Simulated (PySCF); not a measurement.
CH6F2Ge2O

CH6F2Ge2O is a small molecule, neutral, singlet. The structure, one conformer, was relaxed in the gas phase by PBE0-D3(BJ)/def2-SVP. No frequency run checks that it is a minimum.

SMILES: [CH3][Ge]([F])([F])[O][GeH3]

```xyz
12

Ge    0.700   -0.336    0.199
C     2.008   -0.423   -1.194
O    -0.898    0.074   -0.343
Ge   -2.294    0.641    0.633
F     0.611   -1.825    1.077
F     1.118    0.816    1.426
H     1.872    0.427   -1.876
H     1.885   -1.362   -1.751
H     3.013   -0.387   -0.754
H    -3.531    0.258   -0.191
H    -2.174    2.164    0.797
H    -2.272   -0.074    1.995
```
Atom numbers follow the order of the file, from 1.

Shieldings: GIAO PBE0/pcSseg-1. Shifts are against computed references at the same level: C TMS (σ 184.4 ppm), H TMS (σ 31.27 ppm). Core levels by delta-SCF with SCAN, pcX-2 on the ionised atom and pcseg-1 elsewhere, spin-free X2C; from the vacuum level, for chosen atoms.

(1) Give the NMR and core-level values of the distinct atoms.

(2) By CAM-B3LYP/def2-SVPD (TDDFT singlets, Tamm-Dancoff triplets, ionisation by delta-SCF), where does absorption start, and what does vertical ionisation take?

Answers

(1) 
```csv
atoms,bonded to,σ (ppm),δ (ppm),core level (eV)
Ge1,1 C + 2 F + 1 O,1315.9,-,-
C2,1 Ge + 3 H,187.3,-2.9,1s 291.41
O3,2 Ge,292.4,-,1s 537.57
Ge4,1 O + 3 H,1403.2,-,-
F5,1 Ge,321.9,-,1s 691.48
F6,1 Ge,321.7,-,1s 691.51
H7 H8 H9,1 C,30.48,0.79,-
H10 H11 H12,1 Ge,25.98,5.28,-
```

Values are those of this one static structure, with the three H of a rotating XH3 group averaged; atoms that internal rotation interchanges would show their mean in an NMR spectrum.

(2) The lowest singlet lies at 7.19 eV (f 0.008), the strongest of the first 6 at 8.85 eV (f 0.290), the lowest triplet at 6.74 eV; vertical ionisation takes 11.22 eV.

Shieldings and excitations lack spin-orbit coupling, which matters at and next to atoms heavier than Zn.

The 3 runs behind this took 5.4 min in all, one thread each of Arm Neoverse V1 on a shared host, launched as `OMP_NUM_THREADS=1 python cluster_run.py task.json out`.
